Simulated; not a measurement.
Trend from Hf2+ to Rn2+: ionisation energy by Delta-SCF between NIST ground configurations, and size. Method: Dirac Kohn-Sham, PBE, spin-unpolarised, spherical densities, finite nucleus; open shells are shared between the two j in proportion to 2j + 1; Fermi nuclear charge, rms radius of each element as measured or else 0.836 A^(1/3) + 0.57 fm; computed with a radial shooting solver on a logarithmic mesh with Libxc functionals.

species       configuration  configuration of the ion  IE (eV)  NIST (eV)       kind   -e(HOMO) (eV)  outermost  <r> outermost (bohr)
Hf2+          [Xe] 4f14 5d2             [Xe] 4f14 5d1   21.784      22.55     theory  16.468 (5d5/2)      5d5/2                  2.14
Ta2+          [Xe] 4f14 5d3             [Xe] 4f14 5d2   23.593         23     theory  18.026 (5d5/2)      5d5/2                  2.01
W2+           [Xe] 4f14 5d4             [Xe] 4f14 5d3   25.372       26.0  semi-emp.  19.542 (5d5/2)      5d5/2                  1.90
Re2+          [Xe] 4f14 5d5             [Xe] 4f14 5d4   27.120         27     theory  21.019 (5d5/2)      5d5/2                  1.81
Os2+          [Xe] 4f14 5d6             [Xe] 4f14 5d5   28.840         25     theory  22.464 (5d5/2)      5d5/2                  1.72
Ir2+          [Xe] 4f14 5d7             [Xe] 4f14 5d6   30.537         28     theory  23.882 (5d5/2)      5d5/2                  1.65
Pt2+          [Xe] 4f14 5d8             [Xe] 4f14 5d7   32.215         29     theory  25.279 (5d5/2)      5d5/2                  1.58
Au2+          [Xe] 4f14 5d9             [Xe] 4f14 5d8   33.879         30     theory  26.658 (5d5/2)      5d5/2                  1.52
Hg2+         [Xe] 4f14 5d10             [Xe] 4f14 5d9   35.531      34.49       exp.  28.022 (5d5/2)      5d5/2                  1.47
Tl2+     [Xe] 4f14 5d10 6s1            [Xe] 4f14 5d10   30.127     29.852       exp.  25.354 (6s1/2)      6s1/2                  2.28
Pb2+                   [Hg]        [Xe] 4f14 5d10 6s1   32.392     31.937       exp.  27.419 (6s1/2)      6s1/2                  2.18
Bi2+               [Hg] 6p1                      [Hg]   23.565     25.571       exp.  18.482 (6p3/2)      6p3/2                  2.70
Po2+               [Hg] 6p2                  [Hg] 6p1   25.752         27  semi-emp.  20.296 (6p3/2)      6p3/2                  2.55
At2+               [Hg] 6p3                  [Hg] 6p2   27.897      26.58  semi-emp.  22.053 (6p3/2)      6p3/2                  2.43
Rn2+               [Hg] 6p4                  [Hg] 6p3   30.009         29  semi-emp.  23.766 (6p3/2)      6p3/2                  2.32

Reference values: NIST Atomic Spectra Database (exp. = measured, semi-emp. = semi-empirical, theory = theoretical value adopted there). Spin polarisation and multiplet splitting are left out, so open shells lie too high by an amount that depends on their filling. Sharing an open shell by 2j + 1 raises it above the true ground level by a part of the spin-orbit splitting, which enters the differences from NIST.

Beside tabulated values, note that spin-unpolarised runs miss the spin-polarisation part of the exchange energy of open shells.

Time and hardware: 30 timed runs behind this took 0.15 to 0.16 s of wall time each (median 0.15 s), on one thread (processor not recorded).
